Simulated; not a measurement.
Several starts with the same atoms were relaxed. F2H6Si3. Multiplicity 1 throughout.

Calculation: B3LYP (VWN5)/def2-TZVP, restricted.

```csv
,start,first stationary point,final structure,point group,ΔE (kcal/mol)
A,F[SiH2][SiH2][SiH2]F,minimum,same bonds,C1,6.9
B,F[Si](F)([SiH3])[SiH3],minimum,same bonds,C2v,3.3
C,F[SiH](F)[SiH2][SiH3],minimum,same bonds,Cs,0.0
D,F[SiH2][Si@@H](F)[SiH3],minimum,same bonds,C1,9.2
```

ΔE is the electronic energy of the final structure above the lowest one found. Bonds are judged by distance (1.2 times the sum of covalent radii, 1.32 for bridging hydrogen, 1.5 where pieces are held stiffly; atoms across a flat four-ring of two O, N, S or halogen bridges, and doubly bridged s-block atoms, are not joined). An optimiser finds the nearest stationary point, so a lower structure may exist. Each isomer stands in the conformation that its start led to.
